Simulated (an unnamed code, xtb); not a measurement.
One start relaxed at several levels (xtb for GFN2-xTB, else the unnamed code in def2-TZVP; correlated levels with the program's default frozen cores; the unnamed code runs unrestricted): [PH3]+, start shape: pyramidal, angles summing to 284°.

```xyz
4

P      0.1643     0.3484     0.3667
H     -0.1147     0.7187    -0.8885
H     -0.9580    -0.3643     0.5183
H      0.9083    -0.7029     0.0035
```
Charge +1, spin multiplicity 2.

Bonds are judged by distance (1.2 times the sum of covalent radii, 1.32 for bridging hydrogen, 1.5 where pieces are held stiffly; atoms across a flat four-ring of two O, N, S or halogen bridges, and doubly bridged s-block atoms, are not joined).

The multiplicity alone is fixed; the levels may sit in different spatial states.

| level | first stationary point | lowering from it (kcal/mol) | final structure | point group | P–H bonds (Å) | lowest mode (cm⁻¹) | rough cost (core-s, shared machine) |
|---|---|---|---|---|---|---|---|
| GFN2-xTB | minimum | 0.0 | same bonds, pyramidal, angles summing to 342° | C3v | 1.387 | 630 | - |
| HF | minimum | 0.0 | same bonds, pyramidal, angles summing to 338° | C3v | 1.388 | 888 | 4 |
| r2SCAN | minimum | 0.0 | same bonds, pyramidal, angles summing to 341° | C3v | 1.403 | 689 | 20 |
| MP2 | minimum | 0.0 | same bonds, pyramidal, angles summing to 339° | C3v | 1.395 | 780 | 10 |
| CCSD(T) | minimum | 0.0 | same bonds, pyramidal, angles summing to 340° | C3v | 1.400 | 750 | 60 |

GFN2-xTB: This xTB method has no spin polarisation; the multiplicity only sets the occupations.
HF, r2SCAN: At the end point <S²> = 0.76.
MP2, CCSD(T): At the end point <S²> of the reference = 0.76.
